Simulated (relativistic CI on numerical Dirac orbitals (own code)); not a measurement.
Radial Dirac CI calculation of As+.

Command:

```sh
python run_levels.py task.json out
```

Input:

```
atom As  Z=33  charge=1  electrons=32
nucleus A=75  rms_radius_fm=4.0968
hamiltonian dirac-coulomb  breit=on  qed=on  c_scale=1
orbitals kli  potential=per-configuration
slater_scale 1
correlation none
mixing on
grid step=0.0125 r_max=74.5
scf mixing=0.4 start=green max_iterations=150 tolerance=2e-08 node_fill=0
configurations
  [Ar] 3d10 4s2 4p2
  [Ar] 3d10 4s 4p3
end
```

Output:

```
SCF 1: [Ar] 3d10 4s2 4p2
 iter      energy (Ha)   residual   last orbital (Ha)
    1     -2250.807454   1.79e+00     -1.06743
    2     -2258.580334   4.44e-01     -0.72037
    3     -2259.086350   7.55e-02     -0.63368
    4     -2259.107563   6.70e-02     -0.64691
    5     -2259.119373   1.32e-02     -0.63841
    6     -2259.119549   1.11e-03     -0.64372
    7     -2259.119561   1.02e-03     -0.64332
    8     -2259.119571   1.58e-04     -0.64316
    9     -2259.119571   2.27e-06     -0.64318
   10     -2259.119571   3.89e-07     -0.64318
   11     -2259.119571   5.72e-09     -0.64318
SCF 2: [Ar] 3d10 4s 4p3
 iter      energy (Ha)   residual   last orbital (Ha)
    1     -2250.515424   1.79e+00     -1.06743
    2     -2258.227895   4.30e-01     -0.71429
    3     -2258.719735   7.59e-02     -0.63045
    4     -2258.738141   6.73e-02     -0.64748
    5     -2258.749856   1.06e-02     -0.63904
    6     -2258.749940   1.03e-03     -0.64353
    7     -2258.749949   8.61e-04     -0.64332
    8     -2258.749960   1.22e-04     -0.64316
    9     -2258.749961   3.07e-06     -0.64317
   10     -2258.749961   1.21e-06     -0.64317
   11     -2258.749961   6.29e-09     -0.64317
orbital energies (Ha): 3s -7.6121  3p1/2 -5.6476  3p3/2 -5.4641  3d3/2 -2.0996  3d5/2 -2.0729  4s -1.0096  4p1/2 -0.6548  4p3/2 -0.6432
configuration averages (Ha): Dirac-Coulomb, Breit, QED
  4s2 4p2                      -2259.119571    1.056230    0.709617
  4s 4p3                       -2258.749961    1.056162    0.709128
levels: no., configuration, term, J, E (cm-1), weight
   1 4s2 4p2                3P   0                0.0  0.99
   2 4s2 4p2                3P   1              988.9  1.00
   3 4s2 4p2                3P   2             2504.8  0.99
   4 4s2 4p2                1D   2            12557.8  0.99
   5 4s2 4p2                1S   0            28528.8  0.99
   6 4s 4p3                 5S*  2            41305.9  1.00
   7 4s 4p3                 3D*  1            77536.0  0.99
   8 4s 4p3                 3D*  2            77647.0  0.98
   9 4s 4p3                 3D*  3            78045.1  1.00
  10 4s 4p3                 3P*  0            88436.5  1.00
  11 4s 4p3                 3P*  1            88615.6  0.99
  12 4s 4p3                 3P*  2            88934.0  0.98
  13 4s 4p3                 1D*  2           118810.5  1.00
  14 4s 4p3                 3S*  1           122858.5  0.96
lowest total energy -2257.386168 Ha
end: converged
```

Against the reference input this run has: node fill of the KLI weights 0. The reference run ends at -2257.386843 Ha with Breit and QED terms.

With so few configurations and no correlation, terms lie too far apart (by 10 to 50 % or more near neutrality), their order can be wrong, and levels of other configurations are missing.
